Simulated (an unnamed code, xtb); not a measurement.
CHS2Sn: which of two structures lies lower

Structure I is a doublet given by its coordinates and structure II is a doublet given by its coordinates. Both are isolated molecules in the gas phase, relaxed with r2SCAN-D4/def2-SVP.

I (Å):

```xyz
5

C     0.6699    0.6903    2.4293
S     0.8901    2.3232    2.7408
S     1.0426    2.9817    0.7552
Sn    0.7028    0.4583    0.2543
H     0.5531    0.0483    3.3143
```

Close contacts (Å): C1–S2 1.68, C1–Sn4 2.19, S2–S3 2.10, S3–Sn4 2.59, C1–H5 1.10.

II (Å):

```xyz
5

C     1.2565    1.0869    1.9644
S     1.3467    2.7857    1.5332
S     0.2057   -0.0068    1.0815
Sn   -0.9409    1.9256    2.3297
H     1.9610    0.6797    2.7019
```

Close contacts (Å): C1–S2 1.76, C1–S3 1.76, C1–Sn4 2.38, S2–Sn4 2.57, S3–Sn4 2.57, C1–H5 1.10.

Quicker runs give these differences E(II) − E(I): GFN2-xTB −11.8 kcal/mol; HF/STO-3G −10.2 kcal/mol (at GFN2-xTB geometries); r2SCAN-D4/def2-SVP//GFN2-xTB −14.5 kcal/mol.

Task: Estimate E(II) − E(I) at the level CCSD(T)/def2-SVP + ΔMP2/def2-TZVPP.

Result: Calculated at CCSD(T)/def2-SVP + ΔMP2/def2-TZVPP: E(II) − E(I) = −14.6 kcal/mol, so structure II lies lower.

Level by level:

```tsv
level	geometry	E(II) − E(I) (kcal/mol)	departure from the last row (kcal/mol)	job, with rough time for the two
GFN2-xTB	GFN2-xTB	−11.8	+2.8	optimisation
HF/STO-3G	GFN2-xTB	−10.2	+4.4	single point, 27 s
r2SCAN-D4/def2-SVP//GFN2-xTB	GFN2-xTB	−14.5	+0.1	single point, 26 s
r2SCAN-D4/def2-SVP	r2SCAN-D4/def2-SVP	−16.5	−1.9	optimisation, 7.2 min
HF/def2-SVP	r2SCAN-D4/def2-SVP	−12.2	+2.4	part of the CCSD(T) run
MP2/def2-SVP	r2SCAN-D4/def2-SVP	−19.3	−4.7	part of the CCSD(T) run
CCSD(T)/def2-SVP	r2SCAN-D4/def2-SVP	−16.8	−2.2	single point
CCSD(T)/def2-SVP + ΔMP2/def2-TZVPP	r2SCAN-D4/def2-SVP	−14.6		single point, 3.9 min
```

The levels shown agree on the order. The largest departure from CCSD(T)/def2-SVP + ΔMP2/def2-TZVPP is that of MP2/def2-SVP, 4.7 kcal/mol. The last row adds to CCSD(T) the change of the MP2 difference between the two basis sets, here +2.2 kcal/mol.

With harmonic frequencies from r2SCAN-D4/def2-SVP (ideal gas, rigid rotor, one conformer each, 298.15 K, 1 atm): the zero-point term adds +0.4 kcal/mol; ΔH is −14.3 and ΔG −14.2 kcal/mol.

Open shells are spin-unrestricted, with notable spin contamination under HF/STO-3G. The correlated steps freeze 15 core orbitals; the filled d shell of Sn is correlated, in a basis made for valence electrons. Atoms past krypton carry core potentials in the def2 sets, other sets are all-electron and non-relativistic, and no spin–orbit term is included. Run with the unnamed code, xtb 6.7.1; the last row on 1 thread of AMD EPYC (Zen 3) on a shared host.

Wall-clock times with 5 atoms in the input: unnamed code (12 runs), 8.7 s to 5.9 min each. They ran on one thread of AMD EPYC (Zen 3). Each time covers all that its run computed. The machines were shared, and the unnamed code was a development build.
